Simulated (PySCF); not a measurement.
**Dipole moment and polarisability of `[SiH3]N([SiH3])[C@@H]1CBCCC1`**

Species: C₅H₁₆BNSi₂.
Geometry (PBE0-D3(BJ)/def2-SVP, Å), atoms numbered from 1 in this order:
```
atom  x, y, z in Å
Si1   -2.9307    1.2585   -0.1259
N2    -1.8888   -0.0966    0.2144
Si3   -2.4639   -1.7026    0.5896
C4    -0.4475    0.2170    0.2514
C5     0.3026   -0.3248   -0.9655
B6     1.8626   -0.3396   -0.8561
C7     2.5365   -0.2799    0.5533
C8     1.6511    0.2569    1.6779
C9     0.2070   -0.2206    1.5621
H10   -4.3418    0.7791   -0.1895
H11   -2.5608    1.9055   -1.4259
H12   -2.8170    2.3162    0.9307
H13   -1.6189   -2.7385   -0.0854
H14   -2.4550   -2.0210    2.0535
H15   -3.8666   -1.8113    0.0946
H16   -0.3564    1.3214    0.2214
H17   -0.0752    0.1144   -1.9033
H18    0.0840   -1.4119   -1.0717
H19    2.5360   -0.5363   -1.8470
H20    2.7678   -1.3553    0.7304
H21    3.5297    0.1988    0.5314
H22    1.6563    1.3612    1.6480
H23    2.0544   -0.0159    2.6670
H24   -0.3948    0.1626    2.4017
H25    0.1759   -1.3255    1.6345
```

Level: CAM-B3LYP/def2-SVPD (PySCF), static field, nuclei fixed, core orbitals frozen in the response. The polarisability tensor in these axes (au):

```
x   147.15  -1.03   0.94
y    -1.03 121.62  -1.51
z     0.94  -1.51 120.56
```

What are the eigenvalues, a third of the trace, and Δα (Δα² = ½Σ(αi − αj)² over the three pairs)?

Principal values 119.49, 122.61 and 147.23 au; mean 129.78 au = 19.23 Å³ = 21.40 × 10⁻⁴⁰ C²·m²/J; Δα = 26.32 au (20 % of the mean).

What is the dipole moment, and where does it point?

(1.03, 0.10, 0.48) D, 1.14 D in size, pointing from the negative to the positive side. Measured along this direction, the outermost atoms are H10 at the negative end and H21 at the positive end.

What depolarisation ratio follows for Rayleigh scattering of linearly polarised light, taking the static tensor?

ρ = 3Δα²/(45ᾱ² + 4Δα²) = 2077.6/(757889 + 2770.1) = 0.00273.

What are the principal values of the traceless quadrupole moment, Θ = ½Σq(3rr − r²1), about the centre of nuclear charge?

-4.07, 1.93, 2.14 D·Å. The values depend on the origin, since the dipole doesn't vanish. The electronic extent ⟨r²⟩ about the same centre is 2046 bohr², a root-mean-square distance of 2.58 Å for the 86 electrons.

Find the Langevin capture rate constant for H3O+ (19.018 u) meeting this molecule (157.091 u), k = 2.342 × 10⁻⁹ cm³/s × √(α in Å³ / reduced mass in u).

The reduced mass is 16.96 u, so k = 2.49 × 10⁻⁹ cm³/s. The formula leaves out the permanent dipole, which adds to the capture rate.

Isolated species at its PBE0-D3(BJ)/def2-SVP geometry (one conformer only).

Timing: the TDDFT CAM-B3LYP/def2-SVPD run behind this (25 atoms in its input) took 4.3 min of wall time on one thread of Arm Neoverse V1, with a peak memory of 1.8 GiB. The host was shared, so the time is rough.
